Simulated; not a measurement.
The numbers below are computed, except where a source is named.
Exchange energies: the exact (Fock) value of the Kohn-Sham orbitals and density-functional approximations, in hartree. Species: At2+ [Hg] 6p3; No+ [Rn] 5f14 7s1; Bi3+ [Hg]; N4+ [He] 2s1. Level of theory: non-relativistic Kohn-Sham, PBE, spin-polarised, spherical densities, point nucleus (a radial shooting solver on a logarithmic mesh with Libxc functionals). Every spin shell is full or empty, so the densities are truly spherical. Functionals are evaluated on that one density, not self-consistently.

\begin{tabular}{lrrrr}
functional & At2+ & No+ & Bi3+ & N4+ \\ \hline
exact & -379.775 & -511.626 & -365.365 & -4.66478 \\
LDA & -365.59 & -494.44 & -351.64 & -4.0450 \\
B88 & -379.89 & -512.10 & -365.55 & -4.6497 \\
PBE & -378.36 & -510.14 & -364.07 & -4.6041 \\
revPBE & -378.67 & -510.49 & -364.38 & -4.6655 \\
RPBE & -378.79 & -510.63 & -364.50 & -4.6787 \\
OPTX & -387.11 & -522.99 & -372.41 & -4.6572 \\
G96 & -381.43 & -514.27 & -367.02 & -4.6591 \\
EV93 & -377.65 & -508.92 & -363.44 & -4.8672 \\
APBE & -380.54 & -512.83 & -366.19 & -4.6768 \\
revTPSS & -376.26 & -507.29 & -362.04 & -4.6757 \\
r2SCAN & -378.97 & -510.57 & -364.66 & -4.6565 \\
MS2 & -377.13 & -508.34 & -362.89 & -4.6841 \\
TASK & -372.97 & -503.31 & -358.81 & -4.5902 \\
MVS & -379.96 & -511.91 & -365.61 & -4.6521 \\
\end{tabular}

Time and hardware: 4 timed runs behind this took 0.08 to 0.36 s of wall time each, on one thread (processor not recorded).
